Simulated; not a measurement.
Species: Og I. Configuration: [Rn] 5f14 6d10 7s2 7p6 (a chosen configuration; the ground configuration is not known). Calculated with a radial shooting solver on a logarithmic mesh with Libxc functionals: scalar-relativistic Kohn-Sham, r2SCAN, spin-polarised, spherical densities, finite nucleus; meta-GGA in the generalised Kohn-Sham scheme; Fermi nuclear charge, rms radius 6.14 fm (estimated from 0.836 A^(1/3) + 0.57 fm).

Local quantities along the radius. ELF = 1/(1 + alpha^2) is the electron localisation function; alpha = (tau - tau_W)/tau_unif compares the Pauli kinetic energy density with that of the uniform gas (summed over spins); 4 pi r^2 rho is in e/bohr. tau is taken from the large components.

r (bohr)     ELF    alpha  4 pi r^2 rho
0.0009338  1.000  0.01606         90.35
0.001286   0.999  0.02276         116.4
0.001757   0.999  0.03387         143.9
0.002419   0.997  0.05495         170.4
0.003305   0.991  0.09677         189.3
0.004516   0.965   0.1902         195.0
0.006219   0.848   0.4227         184.5
0.008496   0.545   0.9134         165.4
0.0117     0.334    1.412         157.9
0.01598    0.451    1.104         183.8
0.02184    0.702   0.6521         232.6
0.03007    0.743   0.5887         251.2
0.04108    0.485    1.030         214.8
0.05657    0.376    1.287         204.0
0.07729    0.659   0.7201         249.4
0.1056     0.584   0.8438         222.4
0.1454     0.358    1.339         175.4
0.1986     0.676   0.6927         200.6
0.2736     0.501   0.9974         129.5
0.3737     0.382    1.273         84.75
0.5106     0.645   0.7414         83.57
0.7031     0.447    1.113         48.06
0.9606     0.528   0.9454         28.87
1.323      0.513   0.9750         15.82
1.807      0.454    1.096         7.788
2.469      0.613   0.7946         4.008
3.4        0.627   0.7707         1.545
4.645      0.314    1.477        0.3345
6.397      0.028    5.845       0.02897
8.739      0.000    46.99     0.0009185

On this mesh the ELF has minima near r = 0.012, 0.048, 0.15, 0.32, 0.70, 1.8 bohr, which separate the shells, and maxima near 0.026 (0.76), 0.091 (0.69), 0.23 (0.68), 0.51 (0.65), 1.1 (0.56), 2.9 (0.66).

Self-consistent cycle (total energy in hartree, residual of the potential): 1: -54161.52785, 2e+01; 2: -54165.43518, 1e+01; 3: -54164.58648, 2e+00; 4: -54164.26359, 3e-01; 5: -54164.39844, 2e-02; 6: -54164.41913, 2e-03; 7: -54164.41976, 3e-04; 8: -54164.41993, 5e-05; 9: -54164.41991, 2e-06; 10: -54164.41991, 8e-07.

The run behind this took 0.33 s of wall time on one thread of AMD EPYC 7R43. The host was shared with other jobs.
